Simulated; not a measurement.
Reaction (formal exchange of groups at a B–H bond): `COBBr` + `C=C(C)CS` → `COB(C)Br` + `C=CCS`

Calculated with an electronic-structure code (gas phase, PBE0-D4/def2-TZVP geometries, no zero-point term in ΔE). CCSD(T)/CBS adds triple-zeta CCSD(T) − MP2 to the extrapolated MP2 energy (def2 sets, frozen cores). Functionals use def2-TZVPP. B3LYP here is the variant with VWN-RPA as its local correlation; programs differ in this. For Br outer-core shells are correlated without core-valence functions, which leaves a few kJ/mol of doubt a bond. Scalar relativity is left out up to krypton. Each species was taken in one conformer, which may not be the lowest.

| level | ΔE (kJ/mol) | difference from CCSD(T)/CBS |
| --- | --- | --- |
| PBE-D4 | -36.5 | 0.3 |
| r2SCAN-D4 | -38.7 | -1.9 |
| PBE0-D4 | -36.6 | 0.2 |
| B3LYP-D4 | -36.3 | 0.5 |
| B2PLYP | -36.2 | 0.6 |
| PBE0 | -37.5 | -0.7 |
| SCS-MP2/def2-TZVPP | -32.4 | 4.4 |
| HF/def2-QZVPP | -35.5 | 1.3 |
| SCS-MP2/def2-QZVPP | -33.6 | 3.2 |
| MP2/CBS(def2) | -35.6 | 1.2 |
| CCSD(T)/CBS | -36.8 | 0 |

Largest T1 diagnostic among the species: 0.011.

CCSD(T)/CBS has its own doubt, a few kJ/mol and more with outer-core shells, so smaller differences from it don't rank the levels.

Wall-clock times of runs on species here (8 to 13 atoms): PBE-D4/def2-TZVPP single point (4 runs), 1.1 to 4.5 s each; CCSD(T)/def2-TZVPP single point (4 runs), 33 s to 7.8 min each. They ran on 2 to 4 threads of Arm Neoverse V2 (where recorded). Some hosts were shared with other jobs. The program was a development build.
